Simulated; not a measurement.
Results of a calculation; reference values are marked as such.
All-electron atom: Og I in [Rn] 5f14 6d10 7s2 7p6 (a chosen configuration; the ground configuration is not known).

Level of theory: scalar-relativistic Kohn-Sham, exchange-only PBE, spin-polarised, spherical densities, finite nucleus; Fermi nuclear charge, rms radius 6.14 fm (estimated from 0.836 A^(1/3) + 0.57 fm) (a radial shooting solver on a logarithmic mesh with Libxc functionals).

Energy parts (eV):
total: -1473479.39
kinetic: 2056470.21
electron-nucleus: -4021823.84
Hartree: 512238.76
exchange: -20364.52

Orbitals (lengths in bohr, moments of r in powers of bohr; r(max) is where P^2 peaks):
| orbital | occ. | eigenvalue (eV) | <r> | <1/r> | r(max) |
|---|---|---|---|---|---|
| 1s | 2 | -222693.5 | 0.008801 | 217.3 | 0.004488 |
| 2s | 2 | -46626.50 | 0.03707 | 51.20 | 0.03068 |
| 2p | 6 | -33537.60 | 0.03876 | 33.78 | 0.02960 |
| 3s | 2 | -12671.87 | 0.09761 | 17.90 | 0.08998 |
| 3p | 6 | -9207.092 | 0.1092 | 13.26 | 0.1006 |
| 3d | 10 | -7339.695 | 0.1015 | 11.78 | 0.08393 |
| 4s | 2 | -3731.687 | 0.2081 | 7.769 | 0.2001 |
| 4p | 6 | -2613.668 | 0.2385 | 6.067 | 0.2291 |
| 4d | 10 | -1905.305 | 0.2469 | 5.389 | 0.2324 |
| 4f | 14 | -1278.110 | 0.2330 | 5.007 | 0.1949 |
| 5s | 2 | -1031.687 | 0.4068 | 3.701 | 0.3962 |
| 5p | 6 | -654.1686 | 0.4780 | 2.939 | 0.4618 |
| 5d | 10 | -390.4814 | 0.5352 | 2.519 | 0.5062 |
| 6s | 2 | -220.5840 | 0.8026 | 1.741 | 0.7669 |
| 5f | 14 | -153.6371 | 0.6112 | 2.113 | 0.5454 |
| 6p | 6 | -110.8393 | 1.000 | 1.331 | 0.9350 |
| 6d | 10 | -35.0079 | 1.300 | 0.9991 | 1.148 |
| 7s | 2 | -26.7731 | 1.793 | 0.7261 | 1.616 |
| 7p | 6 | -6.2266 | 2.739 | 0.4633 | 2.269 |

The highest occupied level is 7p at -6.227 eV. Summed over all electrons, <r^2> = 99.59 bohr^2, which gives a Langevin (diamagnetic) susceptibility term of -78.9 x 10^-6 cm^3/mol. The density falls to 0.001 e/bohr^3 at r = 4.85 bohr. The electron density at the nucleus is 7.185e+07 e/bohr^3 (large components only).

The run behind this needed 0.4 s of wall time on one thread (processor not recorded).
